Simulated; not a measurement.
`BS[SiH](C)Cl`. Charge 0, multiplicity 1.

Cartesian coordinates in Å:
```
B 0.0372 1.4113 -1.7367
S -0.0286 -0.3561 -1.8661
Si 0.6119 -0.8027 0.1402
C -0.7014 -0.3938 1.3804
Cl 0.9935 -2.8222 0.1985
H -0.2913 2.0417 -2.6930
H 0.3991 1.9492 -0.7318
H 1.8855 -0.0979 0.4053
H -0.9213 0.6761 1.3589
H -1.6183 -0.9436 1.1592
H -0.3663 -0.6620 2.3852
```

Question: List the harmonic frequencies (cm⁻¹, unscaled) at PBE0-D4/def2-TZVP. (Best estimate.)

Answer: Computed: 59, 132, 167, 184, 198, 235, 384, 482, 546, 675, 735, 752, 803, 830, 838, 892, 943, 1206, 1276, 1441, 1442, 2249, 2586, 2691, 3054, 3143, 3149.

Question: Is this a minimum?

Answer: Yes, all 27 modes are real.

Question: Give the ideal-gas thermochemistry at 298.15 K and 1 bar (rigid rotor, harmonic oscillator; point group C1, symmetry number 1).

Answer: Zero-point energy 186.0 kJ/mol; H(298) − E = 209.5 kJ/mol; entropy 371.4 J/(mol·K), of which translation 169.0, rotation 117.8, vibration 84.6; G(298) − E = 98.8 kJ/mol. Modes under 100 cm⁻¹ are hindered rotations or soft bends, so the harmonic entropy is rough.

Question: And at 400, 500, 600, 800 and 1000 K?

Answer: 
```
T (K)  H − E (kJ/mol)  S (J/mol/K)  G − E (kJ/mol)
  400           223.0        410.0            59.0
  500           238.1        443.7            16.2
  600           254.7        473.9           -29.7
  800           291.2        526.2          -129.8
 1000           331.0        570.6          -239.6
```

Wall-clock times of runs on this molecule (11 atoms): PBE0-D4/def2-TZVP relaxation, 27 s; PBE0-D4/def2-TZVP vibrational analysis, 1.8 min. They ran on 4 threads of Arm Neoverse V2 (where recorded). Some hosts were shared with other jobs. The program was a development build.
